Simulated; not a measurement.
The numbers below are computed, except where a source is named.
Species: Tc V. Configuration: [Kr] 4d3.

Code: a radial shooting solver on a logarithmic mesh with Libxc functionals. Model: Dirac Kohn-Sham, B86b exchange with PBE correlation, spin-unpolarised, spherical densities, finite nucleus; open shells fill j = l - 1/2 first; Fermi nuclear charge, rms radius 4.4112 fm.

Energy parts (hartree):
total: -4283.36385
kinetic: 4449.55297
electron-nucleus: -10283.01047
Hartree: 1677.75163
exchange-correlation: -127.65798

Orbitals (lengths in bohr, moments of r in powers of bohr):
| orbital | occ. | eigenvalue (hartree) | <r^2> | <r^4> |
|---|---|---|---|---|
| 1s1/2 | 2 | -768.3508 | 0.001586 | 6.518e-06 |
| 2s1/2 | 2 | -111.1018 | 0.02631 | 0.001195 |
| 2p1/2 | 2 | -102.5845 | 0.01983 | 0.0007907 |
| 2p3/2 | 4 | -98.23774 | 0.02118 | 0.0008902 |
| 3s1/2 | 2 | -20.78801 | 0.1974 | 0.06023 |
| 3p1/2 | 2 | -17.51494 | 0.1947 | 0.06175 |
| 3p3/2 | 4 | -16.78754 | 0.2047 | 0.06809 |
| 3d3/2 | 4 | -11.00016 | 0.1889 | 0.06861 |
| 3d5/2 | 6 | -10.86026 | 0.1920 | 0.07080 |
| 4s1/2 | 2 | -4.37526 | 1.231 | 2.250 |
| 4p1/2 | 2 | -3.40183 | 1.439 | 3.179 |
| 4p3/2 | 4 | -3.28782 | 1.507 | 3.483 |
| 4d3/2 | 3 | -1.81147 | 2.395 | 9.633 |
| 4d5/2 | 0 | -1.79723 | 2.428 | 9.895 |
| 5s1/2 | 0 | -1.39478 | 6.640 | 62.22 |
| 5p1/2 | 0 | -1.13819 | 8.347 | 98.89 |
| 5p3/2 | 0 | -1.11710 | 8.636 | 105.7 |
| 4f5/2 | 0 | -0.67327 | 9.995 | 169.4 |
| 4f7/2 | 0 | -0.67308 | 10.01 | 169.7 |

The highest occupied level is 4d3/2 at -49.292 eV. Summed over all electrons, <r^2> = 22.24 bohr^2, which gives a Langevin (diamagnetic) susceptibility term of -17.6 x 10^-6 cm^3/mol.

Timing: the run behind this took 0.17 s of wall time on one thread of Arm Neoverse N1. The host was shared, so the time is rough.
